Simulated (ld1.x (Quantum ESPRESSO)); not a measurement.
# Debugging a pseudopotential input (Np (Z = 93), ld1.x (Quantum ESPRESSO) 7.5)

Command:

```bash
ld1.x < Np.in > Np.out
```

Input:

```
&input
   title='Np', zed=93., rel=1, dft='REVPBE', iswitch=3, xmin=-9.0,
   config='[Rn] 5f4 6d1 7s1 7p1',
   nld=4, rlderiv=3.75, eminld=-4.0, emaxld=5.0, deld=0.02
 /
 &inputp
   pseudotype=2, tm=.true., lloc=0,
   nlcc=.true., rcore=1.15,
   file_pseudopw='Np.UPF', file_wfcaegen='ae.wfc', file_wfcncgen='nc.wfc', file_beta='beta', file_chi='chi'
 /
4
6P  2  1   6.00   0.00  2.60  2.60  0.0
6D  3  2   1.00   0.00  3.45  3.45  0.0
5F  4  3   4.00   0.00  1.40  1.40  0.0
7S  1  0   1.00   0.00  2.70  2.70  0.0
 &test
   configts(1)='5f4 6p6 6d1 7s1 7p1'
 /
```

This is an input that runs to its end, with one change: mesh start xmin=-9.0. The unchanged file is no sound one. ld1.x takes every shell without a wave as core, so the model core holds the 7p electrons as well and exchange and correlation see them twice. This cancels in the reference configuration, but the file is broken for other ones, and its errors say nothing about a proper core correction.

**Question.** How does the run end?

**Answer.** The program runs through. The occupied levels of the test differ from the all-electron ones by at most 0.01431 Ry (unchanged input: 0.01431 Ry).

```
     n l     nl             e AE (Ry)        e PS (Ry)    De AE-PS (Ry)
     4 3     5F   1( 4.00)       -0.41755       -0.41752       -0.00003
     2 1     6P   1( 6.00)       -1.86890       -1.86891        0.00000
     3 2     6D   1( 1.00)       -0.24357       -0.24357        0.00000
     1 0     7S   1( 1.00)       -0.37585       -0.37587        0.00003
     3 1     7P   1( 1.00)       -0.12967       -0.11536       -0.01431  !

     eps = 2.4E-15  iter = 14

     Etot =  -57535.514019 Ry,  -28767.757010 Ha, -782810.547416 eV
     Etotps =  -109.534291 Ry,     -54.767145 Ha,   -1490.289949 eV

     Ekin =      60.824190 Ry,      30.412095 Ha,     827.555258 eV
     Encl =    -131.168035 Ry,     -65.584017 Ha,   -1784.632028 eV
     Ehrt =      74.108707 Ry,      37.054353 Ha,    1008.300321 eV
     Ecxc =     -39.405531 Ry,     -19.702766 Ha,    -536.139565 eV
     (Ecc =     -23.705102 Ry,     -11.852551 Ha,    -322.524338 eV)
     Epseu=     -73.893621 Ry,     -36.946811 Ha,   -1005.373935 eV

     ---------------------- End of pseudopotential test ----------------------
```

Cost: of two timed runs behind this, the shorter took 1.1 s of wall time and the longer 2.8 s, on one thread (processor not recorded).
